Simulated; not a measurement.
K+, configuration [Ar].

Method: scalar-relativistic Kohn-Sham, exchange-only r2SCAN, spin-polarised, spherical densities, finite nucleus; meta-GGA in the generalised Kohn-Sham scheme; Fermi nuclear charge, rms radius 3.4349 fm; computed with a radial shooting solver on a logarithmic mesh with Libxc functionals.

Energy parts (Ry):
| part | energy |
|---|---|
| total | -1202.81471 |
| kinetic | 1211.34178 |
| electron-nucleus | -2856.91298 |
| Hartree | 508.20137 |
| exchange | -65.44488 |

Orbitals (lengths in bohr, moments of r in powers of bohr; <r^-3> diverges for s and p1/2; r(max) is where P^2 peaks; r(90%) holds 90 % of the orbital's charge):
orbital  occ.  eigenvalue (Ry)  <r^-3>  r(90%)   r(max)
1s          2        -260.5516       -   0.145  0.05303
2s          2        -26.83530       -   0.601   0.3176
2p          6        -21.25544   155.2   0.578   0.2629
3s          2         -3.10092       -    1.92    1.079
3p          6         -1.80663   14.16    2.22    1.159

The highest occupied level is 3p at -24.580 eV. The density falls to 0.001 e/bohr^3 at r = 3.30 bohr. The electron density at the nucleus is 5206 e/bohr^3 (large components only). Summed over all electrons, <r^2> = 19.52 bohr^2, which gives a Langevin (diamagnetic) susceptibility term of -15.5 x 10^-6 cm^3/mol.

Run time: the calculation behind this took 0.16 s (wall time) on one thread (processor not recorded).
